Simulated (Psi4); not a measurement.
C₄H₁₀GaN (SMILES CC#N.[CH3][GaH][CH3]), singlet, at a GFN2-xTB geometry (such geometries of metal compounds can be far from the true shape), atoms displaced at random by about 0.03 Å a coordinate; Psi4 with HF/STO-3G, gradient.

Input for Psi4:
```
memory 2 GB

molecule {
0 1
  Ga   -0.68541506    0.65559036    0.22246449
  H    -1.76987763   -0.32023779    0.70556516
  C     0.36166801    1.68992531    1.60908257
  H     0.61293356    1.02458935    2.43727874
  H    -0.13571241    2.55333973    2.00828731
  H     1.27592285    2.01900113    1.23350732
  C    -0.84587593    1.32128846   -1.72459525
  H    -1.45791192    2.17128031   -1.75664119
  H    -1.19114621    0.55723827   -2.37610309
  H     0.17468961    1.68430949   -2.06137942
  C     1.67509437   -3.29340427   -0.36321643
  C     1.06283218   -1.99954190   -0.25809152
  N     0.65980905   -0.96236814   -0.12666478
  H     2.04971722   -3.62455495    0.54798645
  H     2.53405820   -3.15930312   -1.00696785
  H     1.01102397   -3.93071418   -0.83356134
symmetry c1
no_reorient
no_com
}

set basis sto-3g

gradient('scf')
print_variables()
```

The log (banner, timings and long lists left out):

```
gradient() will perform analytic gradient computation.

   => Loading Basis Set <=

    Name: STO-3G
    Role: ORBITAL
    Keyword: BASIS

         ---------------------------------------------------------
                                   SCF
               by Justin Turney, Rob Parrish, Andy Simmonett
                          and Daniel G. A. Smith
                              RHF Reference
         ---------------------------------------------------------

  ==> Geometry <==

    Molecular point group: c1
    Full point group: C1

    Geometry (in Angstrom), charge = 0, multiplicity = 1:

       Center              X                  Y                   Z               Mass
    ------------   -----------------  -----------------  -----------------  -----------------
         GA          -0.685415060000     0.655590360000     0.222464490000    68.925573500000
         H           -1.769877630000    -0.320237790000     0.705565160000     1.007825032230
         C            0.361668010000     1.689925310000     1.609082570000    12.000000000000
         H            0.612933560000     1.024589350000     2.437278740000     1.007825032230
         H           -0.135712410000     2.553339730000     2.008287310000     1.007825032230
         H            1.275922850000     2.019001130000     1.233507320000     1.007825032230
         C           -0.845875930000     1.321288460000    -1.724595250000    12.000000000000
         H           -1.457911920000     2.171280310000    -1.756641190000     1.007825032230
         H           -1.191146210000     0.557238270000    -2.376103090000     1.007825032230
         H            0.174689610000     1.684309490000    -2.061379420000     1.007825032230
         C            1.675094370000    -3.293404270000    -0.363216430000    12.000000000000
         C            1.062832180000    -1.999541900000    -0.258091520000    12.000000000000
         N            0.659809050000    -0.962368140000    -0.126664780000    14.003074004430
         H            2.049717220000    -3.624554950000     0.547986450000     1.007825032230
         H            2.534058200000    -3.159303120000    -1.006967850000     1.007825032230
         H            1.011023970000    -3.930714180000    -0.833561340000     1.007825032230

  Running in c1 symmetry.

  Rotational constants: A =      0.12958  B =      0.03783  C =      0.03203 [cm^-1]
  Rotational constants: A =   3884.79263  B =   1134.22332  C =    960.36794 [MHz]
  Nuclear repulsion =  405.940585128235284

  Charge       = 0
  Multiplicity = 1
  Electrons    = 72
  Nalpha       = 36
  Nbeta        = 36

  ==> Algorithm <==

  SCF Algorithm Type is DF.
  DIIS enabled.
  MOM disabled.
  Fractional occupation disabled.
  Guess Type is SAD.
  Energy threshold   = 1.00e-08
  Density threshold  = 1.00e-08
  Integral threshold = 1.00e-12

  ==> Primary Basis <==

  Basis Set: STO-3G
    Blend: STO-3G
    Number of shells: 33
    Number of basis functions: 53
    Number of Cartesian functions: 54
    Spherical Harmonics?: true
    Max angular momentum: 2

   => Loading Basis Set <=

    Name: (STO-3G AUX)
    Role: JKFIT
    Keyword: DF_BASIS_SCF

  ==> Integral Setup <==

  SCF_SUBTYPE=INCORE selected. In-core MEM_DF algorithm will be used.
  Using in-core AOs.

  ==> MemDFJK: Density-Fitted J/K Matrices <==

    J tasked:                   Yes
    K tasked:                   Yes
    wK tasked:                   No
    Algorithm:                 Core
    Schwarz Cutoff:           1E-12
    Mask sparsity (%):       3.6312
    Fitting Condition:        1E-10

   => Auxiliary Basis Set <=

  Basis Set: (STO-3G AUX)
    Blend: DEF2-UNIVERSAL-JKFIT
    Number of shells: 245
    Number of basis functions: 823
    Number of Cartesian functions: 1020
    Spherical Harmonics?: true
    Max angular momentum: 5

  Minimum eigenvalue in the overlap matrix is 1.3436554963E-01.
  Reciprocal condition number of the overlap matrix is 5.6021327168E-02.
    Using symmetric orthogonalization.

  ==> Pre-Iterations <==

  SCF Guess: Superposition of Atomic Densities via on-the-fly atomic UHF (no occupation information).

   -------------------------
    Irrep   Nso     Nmo
   -------------------------
     A         53      53
   -------------------------
    Total      53      53
   -------------------------

  ==> Iterations <==

                           Total Energy        Delta E     RMS |[F,P]|

   @DF-RHF iter SAD: -2103.41717665835449   -2.10342e+03   0.00000e+00
   @DF-RHF iter   1: -2109.36390607165276   -5.94673e+00   1.55043e-02 DIIS/ADIIS
   @DF-RHF iter   2: -2088.58547063648621    2.07784e+01   1.01902e-01 ADIIS
   @DF-RHF iter   3: -2109.85030123305660   -2.12648e+01   8.87889e-03 DIIS/ADIIS
   @DF-RHF iter   4: -2110.01151901624962   -1.61218e-01   3.25670e-03 DIIS/ADIIS
   @DF-RHF iter   5: -2110.03954599652070   -2.80270e-02   1.03173e-03 DIIS/ADIIS
   @DF-RHF iter   6: -2110.04324633780925   -3.70034e-03   5.05695e-04 DIIS/ADIIS
   @DF-RHF iter   7: -2110.04439184239618   -1.14550e-03   1.76979e-04 DIIS/ADIIS
   @DF-RHF iter   8: -2110.04463302841259   -2.41186e-04   9.50188e-05 DIIS
   @DF-RHF iter   9: -2110.04475446613014   -1.21438e-04   4.60971e-05 DIIS
   @DF-RHF iter  10: -2110.04478339443222   -2.89283e-05   1.52030e-05 DIIS
   @DF-RHF iter  11: -2110.04478465251304   -1.25808e-06   5.27218e-06 DIIS
   @DF-RHF iter  12: -2110.04478487920505   -2.26692e-07   1.61067e-06 DIIS
   @DF-RHF iter  13: -2110.04478489947451   -2.02695e-08   5.98438e-07 DIIS
   @DF-RHF iter  14: -2110.04478490381098   -4.33647e-09   3.24483e-07 DIIS
   @DF-RHF iter  15: -2110.04478490529800   -1.48702e-09   1.64138e-07 DIIS
   @DF-RHF iter  16: -2110.04478490576048   -4.62478e-10   5.41028e-08 DIIS
   @DF-RHF iter  17: -2110.04478490580505   -4.45652e-11   1.55016e-08 DIIS
   @DF-RHF iter  18: -2110.04478490580686   -1.81899e-12   7.52159e-09 DIIS
  Energy and wave function converged.

  ==> Post-Iterations <==

    Orbital Energies [Eh]
    ---------------------

    Doubly Occupied:

[...]
    Virtual:

[...]
    Final Occupation by Irrep:
              A
    DOCC [    36 ]
    NA   [    36 ]
    NB   [    36 ]

  @DF-RHF Final Energy: -2110.04478490580686

   => Energetics <=

    Nuclear Repulsion Energy =            405.9405851282352842
    One-Electron Energy =               -3761.8711016740785453
    Two-Electron Energy =                1245.8857316400362834
    Total Energy =                      -2110.0447849058068641

Computation Completed

Properties will be evaluated at   0.000000,   0.000000,   0.000000 [a0]

Properties computed using the SCF density matrix

 Multipole Moments:

 ------------------------------------------------------------------------------------
     Multipole            Electronic (a.u.)      Nuclear  (a.u.)        Total (a.u.)
 ------------------------------------------------------------------------------------

 L = 1.  Multiply by 2.5417464519 to convert [e a0] to [Debye]
 Dipole X            :          1.4753570           -0.0060367            1.4693203
 Dipole Y            :         -0.2505451           -2.1329754           -2.3835205
 Dipole Z            :         -1.2669781            0.9199074           -0.3470707
 Magnitude           :                                                    2.8214412

 ------------------------------------------------------------------------------------

         ------------------------------------------------------------
                                   SCF GRAD
                          Rob Parrish, Justin Turney,
                       Andy Simmonett, and Alex Sokolov
         ------------------------------------------------------------

  ==> Geometry <==

    Molecular point group: c1
    Full point group: C1

    Geometry (in Angstrom), charge = 0, multiplicity = 1:

       Center              X                  Y                   Z               Mass
    ------------   -----------------  -----------------  -----------------  -----------------
         GA          -0.685415060000     0.655590360000     0.222464490000    68.925573500000
         H           -1.769877630000    -0.320237790000     0.705565160000     1.007825032230
         C            0.361668010000     1.689925310000     1.609082570000    12.000000000000
         H            0.612933560000     1.024589350000     2.437278740000     1.007825032230
         H           -0.135712410000     2.553339730000     2.008287310000     1.007825032230
         H            1.275922850000     2.019001130000     1.233507320000     1.007825032230
         C           -0.845875930000     1.321288460000    -1.724595250000    12.000000000000
         H           -1.457911920000     2.171280310000    -1.756641190000     1.007825032230
         H           -1.191146210000     0.557238270000    -2.376103090000     1.007825032230
         H            0.174689610000     1.684309490000    -2.061379420000     1.007825032230
         C            1.675094370000    -3.293404270000    -0.363216430000    12.000000000000
         C            1.062832180000    -1.999541900000    -0.258091520000    12.000000000000
         N            0.659809050000    -0.962368140000    -0.126664780000    14.003074004430
         H            2.049717220000    -3.624554950000     0.547986450000     1.007825032230
         H            2.534058200000    -3.159303120000    -1.006967850000     1.007825032230
         H            1.011023970000    -3.930714180000    -0.833561340000     1.007825032230

  Nuclear repulsion =  405.940585128235284

  ==> Basis Set <==

  Basis Set: STO-3G
    Blend: STO-3G
    Number of shells: 33
    Number of basis functions: 53
    Number of Cartesian functions: 54
    Spherical Harmonics?: true
    Max angular momentum: 2

  ==> DFJKGrad: Density-Fitted SCF Gradients <==

    Gradient:                    1
    J tasked:                  Yes
    K tasked:                  Yes
    wK tasked:                  No
    Integrals threads:           1
    Schwarz Cutoff:          1E-12
    Fitting Condition:       1E-10

   => Auxiliary Basis Set <=

  Basis Set: (STO-3G AUX)
    Blend: DEF2-UNIVERSAL-JKFIT
    Number of shells: 245
    Number of basis functions: 823
    Number of Cartesian functions: 1020
    Spherical Harmonics?: true
    Max angular momentum: 5

  -Total Gradient:
     Atom            X                  Y                   Z
    ------   -----------------  -----------------  -----------------
       1        0.015212981830     0.008719426029    -0.000181509515
       2       -0.036613851019    -0.032985697590     0.015992246266
       3        0.039198571187     0.051470457416     0.015414930334
       4        0.005357449538    -0.007354555650     0.001951546262
       5        0.008415360728    -0.002845691417    -0.002251800713
       6       -0.035670915789    -0.014850138062     0.017261744209
       7       -0.079639436320     0.009278469566    -0.059693061169
       8        0.026517611538    -0.021821072456     0.005452592843
       9        0.007538767701     0.008528844779     0.015344841779
      10        0.036902928187     0.017979920617    -0.005397600602
      11       -0.040434905883    -0.024220359690     0.036062021587
      12       -0.027646577976     0.056036723436    -0.004709764551
      13        0.059738305777    -0.115702268743    -0.013999903129
      14       -0.006052405470     0.019873926420    -0.046135261779
      15       -0.006036617561     0.004153430921     0.007673559571
      16        0.033212733449     0.043738584424     0.017215418625

  Variable Map:
  ----------------------------------------------------------------------------
[...]
  Array Variable Map:
  ----------------------------------------------------------------------------
[...]
[...]
```
